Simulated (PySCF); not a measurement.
C$_{4}$NiO$_{4}$, charge -1, doublet, geometry from GFN2-xTB (such geometries of metal compounds can be far from the true shape) (the multiplicity is a formal guess) (in this run its highest filled SCF level lies above zero, so its values depend strongly on the basis, on diffuse functions most of all). Base run: DF-M062X/def2-SV(P) run with PySCF.

The PySCF input:
```python
from pyscf import gto, scf, dft

mol = gto.M(
    atom='''
Ni    0.06612918   -0.02978067   -0.08854965
O     2.12960836    0.41053015   -2.12588146
C     1.42481117    0.28796376   -1.21122710
O     0.56721683   -0.51832321    2.79931958
C     0.58416148   -0.64465598    1.63763823
O    -1.64509029   -1.61841372   -1.86220756
C    -0.97832311   -1.12447447   -1.05001896
O    -1.42624351    1.98804833    1.42586565
C    -0.83990758    1.27102106    0.72071123
''',
    basis='def2-sv(p)',
    charge=-1,
    spin=1,
    verbose=3,
)

mf = dft.UKS(mol)
mf.xc = 'm062x'
mf = mf.density_fit(auxbasis='def2-universal-jkfit')
mf.kernel()
```

The base run was repeated with changes; each row names its change, and settings that it needs were set with it.

```tsv
change	ΔE vs base (kcal/mol)	<S^2>	SCF cycles	outcome
base	0.000	0.793	40	converged
charge = -2; multiplicity = 1	133.0	0.000	42	converged
charge = 0; multiplicity = 3; reference = restricted open-shell	-	-	50	not converged
charge = -1; multiplicity = 4	-	-	50	not converged
charge = 1; multiplicity = 2	-	-	50	not converged
reference = restricted open-shell	1.48	0.750	29	converged
charge = 0; multiplicity = 3	-	-	50	not converged
charge = 0; multiplicity = 1	0.69	0.000	23	converged
```

Open shells are given as the SCF converged; they aren't shown to be the lowest states, and a large step between rows can be another state.

All states are at the same geometry, so the differences are vertical. Another spin state of an ion may lie lower. Anions depend strongly on diffuse functions, and one that lies above the neutral species isn't bound at this level. A row whose <S^2> is well above S(S+1) is a mixture of spin states.
